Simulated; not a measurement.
`CBC[SiH2]O` + `C[SiH2]N` → `C[SiH2]N[SiH2]O` + `CBC`  (ligand exchange at the Si–C bond)

Computed with an electronic-structure code on PBE0-D4/def2-TZVP structures; ΔE is electronic, products minus reactants. CBS: MP2 limit from def2 TZ/QZ plus the TZ coupled-cluster correction, frozen cores. DFT in def2-TZVPP. B3LYP here is the variant with VWN-RPA as its local correlation; programs differ in this. One conformer a species, not always the lowest.

```csv
level,ΔE (kcal/mol),difference from CCSD(T)/CBS
PBE-D4,-13.2,1.6
r2SCAN-D4,-14.4,0.4
PBE0-D4,-13.7,1.1
B3LYP-D4,-15.3,-0.5
ωB97X-V,-14.6,0.2
ωB97M-V,-14.5,0.3
B2PLYP,-15.2,-0.4
PBE,-13.0,1.8
r2SCAN,-14.3,0.5
PBE0,-13.5,1.3
B3LYP,-15.0,-0.2
HF/def2-TZVPP,-17.1,-2.3
MP2/def2-TZVPP,-14.9,-0.1
SCS-MP2/def2-TZVPP,-15.4,-0.6
CCSD/def2-TZVPP,-15.1,-0.3
CCSD(T)/def2-TZVPP,-14.9,-0.1
HF/def2-QZVPP,-17.2,-2.4
MP2/def2-QZVPP,-14.9,-0.1
SCS-MP2/def2-QZVPP,-15.4,-0.6
HF/CBS(def2),-17.2,-2.4
MP2/CBS(def2),-14.8,0.0
CCSD/CBS(def2),-15.0,-0.2
CCSD(T)/CBS,-14.8,0
```

Largest T1 diagnostic among the species: 0.011.

In def2-TZVPP, CCSD(T) changes the Hartree–Fock value by +2.2 kcal/mol (the triples alone add +0.3 kcal/mol) and MP2 changes it by +2.2 kcal/mol.

CCSD(T)/CBS has its own doubt, a few kJ/mol and more with outer-core shells, so smaller differences from it don't rank the levels.

Wall times of runs on species here (10 to 14 atoms): PBE-D4/def2-TZVPP single point (4 runs), 2.5 to 4.3 s each on 2 to 4 threads, plus one NVIDIA H100 GPU for one of the runs; PBE0-D4/def2-TZVP vibrational analysis (3 runs), 88 s to 3 min each on 2 to 4 threads. They ran on AMD EPYC 7R13 or virtual AMD Turin (where recorded). Some hosts and some GPUs were shared, so the times are rough. The program was a development build.
